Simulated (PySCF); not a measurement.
## A survey of 19F NMR shifts

Computed data (PySCF 2.14.0 with density-fitted response routines): PBE0/pcSseg-1 with gauge-including orbitals, GFN2-xTB structure. Rapidly exchanging positions averaged, isolated molecule, non-relativistic, a single conformation.

Shieldings were converted by a linear fit to measured shifts: 19F (scatter 6.0 ppm rms, 7.0 ppm with the 5 outliers that the fit left out vs CFCl3, solution or neat liquid, with a term for F on sp3 carbon). Occasional misses reach two or three times the rms, and more in compound classes unlike the fitted ones.

(1) Give the 19F shifts of `C[C@@H](F)[C@H]1CC[Si@H]1C(=O)O`, `F[C@H]1COCOCO1`, `C=C[C@@H]1[C@H](CF)O[C@@H]1F`, `FC(F)CCC1=CCO1`.

(2) Match the shifts -75.2, -127.1, -146.7, -161.9, -231.9 ppm to `FCOC1OCCO1`, `CO[C@@H]1OCO[C@@H]1F`, `CO[C@@H]1OCO[C@H]1F`, `CO[C@@H]1CO[C@@H](F)O1`, `C#C[Si@@H]1[C@H](Cl)[C@@H]1F`.

Answers

(1) 
```json
{"compound": "C[C@@H](F)[C@H]1CC[Si@H]1C(=O)O", "environment": "fluorine on an sp3 carbon", "δ (ppm)": "-169.1"}
{"compound": "F[C@H]1COCOCO1", "environment": "fluorine on an sp3 carbon", "δ (ppm)": "-148.7"}
{"compound": "[CH2:1]=[CH:2][C@@H:3]1[C@H:4]([CH2:5][F:6])[O:7][C@@H:8]1[F:9]", "environment": "F9: fluorine on an sp3 carbon", "δ (ppm)": "-114.8"}
{"compound": "[CH2:1]=[CH:2][C@@H:3]1[C@H:4]([CH2:5][F:6])[O:7][C@@H:8]1[F:9]", "environment": "F6: fluorine on an sp3 carbon", "δ (ppm)": "-235.4"}
{"compound": "FC(F)CCC1=CCO1", "environment": "fluorine of a CF2 group (×2)", "δ (ppm)": "-122.1"}
```

(2) -75.2: CO[C@@H]1CO[C@@H](F)O1 (fluorine on an sp3 carbon); -127.1: CO[C@@H]1OCO[C@H]1F (fluorine on an sp3 carbon); -146.7: CO[C@@H]1OCO[C@@H]1F (fluorine on an sp3 carbon); -161.9: FCOC1OCCO1 (fluorine on an sp3 carbon); -231.9: C#C[Si@@H]1[C@H](Cl)[C@@H]1F (fluorine on an sp3 carbon).

Run times: 9 timed runs behind this (PBE0/pcSseg-1 NMR shielding; inputs of 11 to 21 atoms) took 32 to 69 s of wall time each (median 44 s), on one thread of Arm Neoverse N1 or Arm Neoverse V1. The hosts were shared with other jobs.
